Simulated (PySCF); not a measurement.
The calculation used PySCF, delta-SCF UKS SCAN, pcX-2 on the ionised atom, pcseg-1 elsewhere, spin-free X2C. Geometries: PBE0-D3(BJ)/def2-SVP; isolated species, one conformer each. Values against the vacuum level. For 2p shells one spin-free hole was relaxed; a mean-field spin–orbit operator and the ground-state splitting of the three 2p orbitals were then diagonalised within the shell. The shell's mean is (2 × 2p3/2 + 2p1/2)/3, and the degeneracies 2j + 1 give areas of 2:1.

(1) Order these sites by rising C 1s binding energy.
A. C2 in `[CH2:1]=[C:2]([SiH2:3]/[N:4]=[CH:5]\[CH3:6])[CH:7]1[CH2:8][CH2:9]1`
B. C5 in `[SiH3:1][N:2]([GeH3:3])[CH:4]1[CH2:5][CH2:6]1`
C. C1 in `[CH3:1][C:2](=[O:3])[NH:4][CH:5]1[SiH2:6][CH2:7][SiH2:8]1`

(2) Order these sites by rising Si 1s binding energy.
A. Si6 in `[CH3:1][C:2](=[O:3])[NH:4][CH:5]1[SiH2:6][CH2:7][SiH2:8]1`
B. Silicon in `[N]([SiH3])(C1CC1)[GeH3]`
C. Silicon in `C=C([SiH2]/N=C\C)C1CC1`

(3) Rank by computed Si 2p3/2 binding energy, lowest first.
A. Silicon in `C1CC1[N]([SiH3])[GeH3]`
B. Silicon in `C=C([SiH2]/N=C\C)C1CC1`
C. Si6 in `[CH3:1][C:2](=[O:3])[NH:4][CH:5]1[SiH2:6][CH2:7][SiH2:8]1`

Results:

(1) A (289.72 eV), B (290.53 eV), C (291.23 eV).

The highest is bonded to C and 3 H, the lowest to C (double bond), C and Si; the range is 1.51 eV.

(2) A (1845.92 eV), C (1846.25 eV), B (1846.55 eV).

The highest is bonded to N and 3 H, the lowest to 2 C and 2 H; the range is 0.63 eV.

(3) C (106.06 eV), B (106.38 eV), A (106.68 eV).

The highest is bonded to N and 3 H, the lowest to 2 C and 2 H; the range is 0.62 eV.

1 of these hole states is spin-contaminated (⟨S²⟩ 0.85, against 0.75; counted from 0.85) and less certain.

Time and hardware: 3 timed runs behind this (inputs of 17 to 22 atoms) needed 1.9 to 4.4 min of wall time each, on one thread of Arm Neoverse N1 or Arm Neoverse V2 (where recorded). Some hosts were shared with other jobs.
